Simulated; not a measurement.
Q: A nucleus of charge 87.5 with 86 electrons, configuration [Rn]. All-electron calculation, scalar-relativistic Kohn-Sham, PBE, spin-polarised, spherical densities, point nucleus. Program: a radial shooting solver on a logarithmic mesh with Libxc functionals. Some entries of the table are withheld. Estimate them.

| orbital | occ. | eigenvalue (hartree) | r(max) (bohr) | <r> (bohr) |
|---|---|---|---|---|
| 1s | 2 | -3779.073 | 0.008856 | (1) |
| 2s | 2 | -693.1730 | 0.05205 | 0.06167 |
| 2p | 6 | -584.7568 | 0.04395 | (2) |
| 3s | 2 | -171.7079 | 0.1470 | 0.1591 |
| 3p | 6 | -141.2173 | 0.1486 | 0.1623 |
| 3d | 10 | -112.7888 | 0.1213 | 0.1473 |
| 4s | 2 | -42.07996 | 0.3286 | 0.3469 |
| 4p | 6 | -32.10689 | 0.3491 | 0.3719 |
| 4d | 10 | -21.40297 | 0.3532 | 0.3878 |
| 4f | 14 | -9.80886 | 0.3111 | 0.3924 |
| 5s | 2 | -8.84620 | 0.6961 | (3) |
| 5p | 6 | -5.88728 | 0.7738 | 0.8363 |
| 5d | 10 | -2.64692 | 0.8938 | 1.014 |
| 6s | 2 | -1.48112 | 1.547 | 1.713 |
| 6p | 6 | -0.84008 | 1.879 | 2.142 |

A: 
(1) 1s <r> (bohr): 0.01467
(2) 2p <r> (bohr): 0.05679
(3) 5s <r> (bohr): 0.7404

Cost: the run behind this took 0.34 s (wall time) on one thread (processor not recorded).
